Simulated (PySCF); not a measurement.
ClFH5NSi2. Atoms are numbered in the order given.

```xyz
10

N     -2.7374     0.6151     0.8395
Si    -1.5501    -0.4473     0.1592
Si     0.6751     0.2923     0.3030
F      0.8067     1.7293    -0.4541
Cl     1.8880    -1.0587    -0.6909
H     -2.8228     0.6921     1.8469
H     -2.9163     1.5090     0.3950
H     -1.8303    -0.6289    -1.2967
H     -1.6191    -1.7593     0.8713
H      1.2443     0.4849     1.6677
```
Charge 0, spin multiplicity 1.

The structure is a stationary point at PBE0-D3(BJ)/def2-SVP. The structure was generated by enumeration; whether it is a known compound was not checked. One conformer was computed; it need not be the lowest.

Computed with PySCF with PBE/def2-TZVP.

Atomic charges (e):

```csv
atom,Mulliken,IAO,meta-Löwdin,Löwdin
N1,-0.58,-0.84,-0.71,-0.26
Si2,0.19,0.57,0.45,0.05
Si3,0.48,0.87,0.78,-0.25
F4,-0.28,-0.52,-0.48,0.00
Cl5,-0.22,-0.31,-0.28,0.23
H6,0.23,0.27,0.24,0.16
H7,0.24,0.28,0.24,0.16
H8,-0.01,-0.10,-0.07,-0.02
H9,-0.01,-0.10,-0.08,-0.02
H10,-0.04,-0.13,-0.10,-0.04
```

Give the Mayer and Wiberg (Löwdin basis) orders of the bonds. (Estimate from the structure and the level; the computed values follow.)


```tsv
bond	Mayer	Wiberg
N1–Si2	1.15	1.57
Si2–Si3	0.89	1.08
Si3–F4	1.12	1.73
Si3–Cl5	1.16	1.85
N1–H6	0.92	0.95
N1–H7	0.91	0.95
Si2–H8	0.93	0.92
Si2–H9	0.92	0.92
Si3–H10	0.90	0.93
```
